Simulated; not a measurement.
Gas-phase electronic energies from the program, PBE0-D4/def2-TZVP geometries. CCSD(T)/CBS is the MP2 limit (def2-TZVPP, def2-QZVPP) plus CCSD(T) − MP2 in def2-TZVPP, frozen cores. This one scheme is used for every species. Functionals use def2-TZVPP. def2 core potentials past Kr. For In outer-core shells are correlated without core-valence functions, which leaves a few kJ/mol of doubt a bond. Each species was taken in one conformer, which may not be the lowest.

`C#[C][InH][NH2]` + HCl → `C#[C][InH][Cl]` + NH₃  (ligand exchange at the In–N bond)

CCSD(T)/CBS gives -25.0 kcal/mol.

Another level gave -25.1 kcal/mol. Which?
A. HF/def2-TZVPP
B. B97M-V/def2-TZVPP
C. RPA@PBE/def2-TZVPP
D. CCSD/def2-TZVPP

D. CCSD/def2-TZVPP -25.1, B97M-V -27.8, HF/def2-TZVPP -30.4, RPA@PBE/def2-TZVPP -23.4 kcal/mol.

Largest T1 diagnostic among the species: 0.016.

Leaving LDA and LC-ωPBE aside and taking each functional with its dispersion term where it has one, the values, not all of them listed here, spread over 2.8 kcal/mol, from BHLYP-D4 to BLYP-D4. LDA lies +2.5 kcal/mol from PBE without D4. In def2-TZVPP, CCSD(T) changes the Hartree–Fock value by +5.8 kcal/mol (the triples alone add +0.5 kcal/mol) and MP2 changes it by +5.6 kcal/mol.

CCSD(T)/CBS has its own doubt, a few kJ/mol and more with outer-core shells, so smaller differences from it don't rank the levels.

Wall-clock times of runs on species here (2 to 8 atoms): BLYP-D4/def2-TZVPP single point (4 runs), 0.2 to 3.4 s each; PBE0-D4/def2-TZVP vibrational analysis (4 runs), 1.5 s to 2.3 min each. They ran on 2 threads of AMD EPYC 7R13 or Arm Neoverse V1 (where recorded). Some hosts were shared with other jobs. The program was a development build.
